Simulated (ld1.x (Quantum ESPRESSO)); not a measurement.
**Scattering properties, RRKJ potential for Fm**

* Element: Fm (Z = 100)
* Generator: ld1.x (Quantum ESPRESSO) 7.5
* Type: norm-conserving RRKJ (Kleinman–Bylander form)
* Functional: PBE
* Relativity: scalar-relativistic
* Frozen core: [Xe] 4f14 5d10 5f11
* Valence charge: 11
* Reference configuration: 6s2 6p6 6d1 7s2 7p0
* Partial waves: 6p (bound): rc 1.90 bohr; 6d (bound): rc 2.25 bohr; 6s (bound): rc 1.55 bohr
* Local potential: the s channel
* Core correction: Bessel-smoothed model core inside 1.35 bohr

Occupied shells without a wave of their own: 7s. They enter only through the test configuration that unscreens the potential, and ld1.x also counts them in the model core charge.

The phase is arctan(r·u′/u) with u = r·R(r), unwrapped; energies in Ry, scanned from -7 to 5 Ry. A pole is an energy at which the radial function vanishes at the test radius. The pseudo phase is shifted by a multiple of π to meet the all-electron one at the reference energy, and phase errors are pseudo minus all-electron; the curves can meet again beyond the range given. Levels narrower than the energy grid can be missing from the lists of poles.

| channel | radius (bohr) | reference energy (Ry) | poles, all-electron | poles, pseudo | unbroken range about the reference energy with phases within 0.05 rad | phase error 1 Ry above the reference energy (rad) |
| --- | --- | --- | --- | --- | --- | --- |
| s | 2.46 | -4.73 | -4.61, 4.39 | -4.61, 3.59 | below -0.6 | -0.001 |
| p | 2.46 | -2.07 | -1.57 | -1.58 | below 1.6 | -0.001 |
| d | 2.46 | -0.12 | 1.74 | 1.71 | below 4.3 | -0.002 |

ld1.x takes every shell without a wave as core, so the model core holds the 7s electrons as well and exchange and correlation see them twice. This cancels in the reference configuration, but the file is broken for other ones, and its errors say nothing about a proper core correction.

Phases in the d channel:

```tsv
E (Ry)	all-electron	pseudo
-7.00	1.412	1.412
-6.74	1.409	1.409
-6.48	1.405	1.405
-6.22	1.401	1.401
-5.96	1.397	1.397
-5.70	1.393	1.393
-5.44	1.388	1.388
-5.18	1.383	1.383
-4.92	1.378	1.377
-4.66	1.371	1.371
-4.40	1.365	1.365
-4.14	1.357	1.357
-3.88	1.349	1.349
-3.62	1.339	1.339
-3.36	1.329	1.328
-3.10	1.316	1.316
-2.84	1.302	1.302
-2.58	1.285	1.284
-2.32	1.264	1.264
-2.06	1.238	1.238
-1.80	1.205	1.204
-1.54	1.161	1.160
-1.28	1.099	1.099
-1.02	1.007	1.006
-0.76	0.855	0.854
-0.50	0.574	0.574
-0.24	0.050	0.050
0.02	-0.600	-0.600
0.28	-1.020	-1.020
0.54	-1.240	-1.241
0.80	-1.366	-1.368
1.06	-1.448	-1.450
1.32	-1.505	-1.507
1.58	-1.549	-1.552
1.84	-1.584	-1.588
2.10	-1.615	-1.619
2.36	-1.642	-1.648
2.62	-1.668	-1.675
2.88	-1.693	-1.702
3.14	-1.720	-1.731
3.40	-1.748	-1.763
3.66	-1.779	-1.800
3.92	-1.815	-1.845
4.18	-1.859	-1.902
4.44	-1.916	-1.981
4.70	-1.992	-2.097
4.96	-2.101	-2.286
```

The run behind this took 2.8 s (wall time) on one thread (processor not recorded).
